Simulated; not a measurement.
Basis-set extrapolation for C3H10AlB, SMILES `CC[BH][AlH][CH3]` (PBE0-D4/def2-TZVP geometry, frozen core). Multiplicity 1, RHF reference.

```
                      def2-TZVPP   def2-QZVPP
                 HF  -386.051779  -386.065750
    MP2 correlation    -0.710832    -0.755881
CCSD(T) correlation    -0.805841      not run
```

Energies in hartree. Use E(X) = E(∞) + A·exp(−7.88·√X) for Hartree–Fock and E(X) = E(∞) + B·X^(−2.97) for correlation, with X = 3 and 4, and add CCSD(T) minus MP2 of the smaller set to the MP2 limit.

Task: What is the CCSD(T) energy at the basis-set limit?

Result: HF limit: -386.065750 + (-0.013971) × 0.13774 = -386.06767. MP2 limit: -0.755881 + (-0.045049) × 0.74074 = -0.78925. Higher-order term: -0.805841 − (-0.710832) = -0.09501. Total: -386.95193 hartree, 2.57 eV below CCSD(T)/def2-TZVPP.

Wall-clock times of runs on this molecule (15 atoms): PBE0-D4/def2-TZVPP single point, 4.1 s; CCSD(T)/def2-TZVPP single point, 19 min. They ran on 4 threads of Arm Neoverse V1. The hosts were shared, and the program was a development build.
